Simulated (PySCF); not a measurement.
A series of substituents X on one scaffold: acetyl-X. All species are isolated molecules in the gas phase. One relaxed conformer stands for each flexible species; it need not be the lowest. Strings in code marks are SMILES. All members: neutral, multiplicity 1. Level: TPSSh-D3(BJ)/def2-TZVP // B3LYP-D3(BJ)/def2-TZVP (PySCF), beside PBE-D3(BJ)/def2-TZVP // B3LYP-D3(BJ)/def2-TZVP (PySCF) at the same geometries. Delta-SCF ions had no search for a lower state.  The removal energy is E(N − 1 electrons) − E(N electrons) at the parent's geometry.

| species | vertical ionisation energy (Delta-SCF), PBE (eV) | vertical ionisation energy (Delta-SCF), TPSSh-D3(BJ) (eV) |
|---|---|---|
| `CC(=O)[SiH3]` | 8.94 | 8.96 |
| `CNC(C)=O` (C–N–C–O torsion 0°) | 9.23 | 9.34 |
| `CSC(C)=O` (C–S–C–O torsion 0°) | 9.28 | withheld |
| `C=CC(C)=O` (C–C–C–O torsion 0°) | 9.34 | 9.31 |
| `BC(C)=O` (H–B–C–O torsion 86°) | 9.74 | 9.70 |
| `C#CC(C)=O` | 9.85 | 9.87 |
| `CC(=O)C#N` | 10.83 | 10.90 |

**Question.** Fit y = a + b·x, y being the vertical ionisation energy (Delta-SCF) at the first level, to the 6 complete rows by least squares, with x = the PBE value in eV. Give a, b and the rms residual, and predict the withheld value.

**Answer.** Means of the 6 rows: x̄ = 9.655, ȳ = 9.68 eV. Σ(x − x̄)² = 2.217 and Σ(x − x̄)(y − ȳ) = 2.2481, so b = 1.014 and a = ȳ − b·x̄ = -0.110 eV. The rms residual is 0.052 eV. At x = 9.28 the line gives 9.30 eV. The run for `CSC(C)=O` (C–S–C–O torsion 0°) gave 9.38 eV, so the line is off by 0.08 eV, within twice the rms residual.

Codes: PySCF.
